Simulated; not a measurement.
A set of 12 reactions (ligand exchange), with CCSD(T)/CBS values in kJ/mol:

```csv
reaction,ΔE
`[OH][SnH2][Cl]` + `N[SiH3]` → `[OH][SnH2][NH][SiH3]` + HCl,76.8
`[CH3][Al]([OH])[AlH2]` + `[F][Al]([F])[SH]` → `[F][Al]([F])[S][AlH2]` + `[CH3][AlH][OH]`,-151.3
`BCB(O)F` + `OC[AsH2]` → `B[AsH]CO` + `CB(O)F`,-20.3
`[OH][GaH][GeH3]` + HCl → `[OH][GaH][Cl]` + GeH₄,-87.5
`S=C[SiH2][SeH]` + H₂Se → `[SeH][SiH2][SeH]` + `C=S`,-65.6
`OC(O)=[CH][SnH3]` + `O=CO` → `O=C[O][SnH3]` + `C=C(O)O`,-50.7
`O[SiH](F)[SiH2]F` + `BCS` → `BCS[SiH2]F` + `O[SiH2]F`,-94.0
`C=NBC[SiH3]` + H₂Se → `C=NB[SeH]` + `C[SiH3]`,-51.2
`[OH][Hf]([Cl])([Cl])[SeH]` + H–F → `[OH][Hf]([F])([Cl])[SeH]` + HCl,-12.8
`S[PH][GaH2]` + `C[SiH2]N` → `C[SiH2]NPS` + `[GaH3]`,62.5
`N[BH][Al]([Cl])[Cl]` + HCl → `[Cl][Al]([Cl])[Cl]` + `BN`,-167.6
`C=[C]([AlH2])[SiH2]S` + `BO` → `BO[SiH2]S` + `C=[CH][AlH2]`,-60.7
```

Computed with an electronic-structure code on PBE0-D4/def2-TZVP structures; ΔE is electronic, products minus reactants. CCSD(T)/CBS adds triple-zeta CCSD(T) − MP2 to the extrapolated MP2 energy (def2 sets, frozen cores). This one scheme is used for every species. DFT in def2-TZVPP. B3LYP here is the variant with VWN-RPA as its local correlation; programs differ in this. Elements past krypton have def2 core potentials. For As, Ga, Ge, Hf, Se, Sn outer-core shells are correlated without core-valence functions, which leaves a few kJ/mol of doubt a bond. Scalar relativity is left out up to krypton. One conformer a species, not always the lowest. Close contacts that the SMILES don't draw, and that count in the energies: Al···F 1.99 Å in `[F][Al]([F])[S][AlH2]`; Ga···S 2.53 Å in `S[PH][GaH2]`; S···Al 2.57 Å in `C=[C]([AlH2])[SiH2]S`.

(1) Give the mean, mean absolute and largest difference (level minus CCSD(T)/CBS, kJ/mol) for: ωB97X-V, ωB97M-V, PBE, r2SCAN, PBE0, B3LYP, HF/def2-TZVPP, MP2/def2-TZVPP, SCS-MP2/def2-TZVPP, CCSD/def2-TZVPP, CCSD(T)/def2-TZVPP, MP2/def2-QZVPP, SCS-MP2/def2-QZVPP, HF/CBS(def2). (An estimate is asked.)

The largest T1 diagnostic in the set is 0.017, for `O=C[O][SnH3]` (customary mark 0.02).

CCSD(T)/CBS is a level of theory with its own doubt, and the functionals carry their triple-zeta basis error, so these figures describe this set and don't rank the functionals.

## Answers

(1) The calculation gave: 
```json
{"level": "ωB97X-V", "mean": "-1.2", "mean absolute": "5.1", "largest": "-14.6"}
{"level": "ωB97M-V", "mean": "-1.5", "mean absolute": "5.0", "largest": "-11.9"}
{"level": "PBE", "mean": "7.3", "mean absolute": "9.8", "largest": "18.3"}
{"level": "r2SCAN", "mean": "0.2", "mean absolute": "5.1", "largest": "11.8"}
{"level": "PBE0", "mean": "4.7", "mean absolute": "6.3", "largest": "12.8"}
{"level": "B3LYP", "mean": "-0.2", "mean absolute": "7.5", "largest": "-15.6"}
{"level": "HF/def2-TZVPP", "mean": "-9.6", "mean absolute": "15.2", "largest": "-44.7"}
{"level": "MP2/def2-TZVPP", "mean": "-2.4", "mean absolute": "4.9", "largest": "-10.0"}
{"level": "SCS-MP2/def2-TZVPP", "mean": "-3.4", "mean absolute": "4.2", "largest": "-8.9"}
{"level": "CCSD/def2-TZVPP", "mean": "-0.6", "mean absolute": "3.5", "largest": "-7.4"}
{"level": "CCSD(T)/def2-TZVPP", "mean": "0.5", "mean absolute": "2.6", "largest": "-5.0"}
{"level": "MP2/def2-QZVPP", "mean": "-2.9", "mean absolute": "4.9", "largest": "-12.5"}
{"level": "SCS-MP2/def2-QZVPP", "mean": "-4.0", "mean absolute": "4.4", "largest": "-9.2"}
{"level": "HF/CBS(def2)", "mean": "-10.3", "mean absolute": "16.1", "largest": "-47.0"}
```

Wall times of runs on species here (2 to 13 atoms): PBE0-D4/def2-TZVPP single point (44 runs), 0.15 to 7 s each on 2 to 4 threads; wB97X-V/def2-TZVPP single point (44 runs), 0.4 to 17 s each on 2 to 4 threads; wB97M-V/def2-TZVPP single point (44 runs), 0.55 to 24 s each on 2 to 4 threads; PBE0-D4/def2-TZVP relaxation (44 runs), 0.65 s to 3.6 min each on 2 to 4 threads, plus one NVIDIA H100 GPU for 2 of the runs; CCSD(T)/def2-QZVPP single point (11 runs), 0.75 s to 8 min each on 2 to 4 threads; PBE0-D4/def2-TZVP vibrational analysis (39 runs), 1.2 s to 4 min each on 2 to 4 threads. They ran on various AMD EPYC, Arm Neoverse and Intel Xeon processors (where recorded). Some hosts and some GPUs were shared, and the program was a development build.
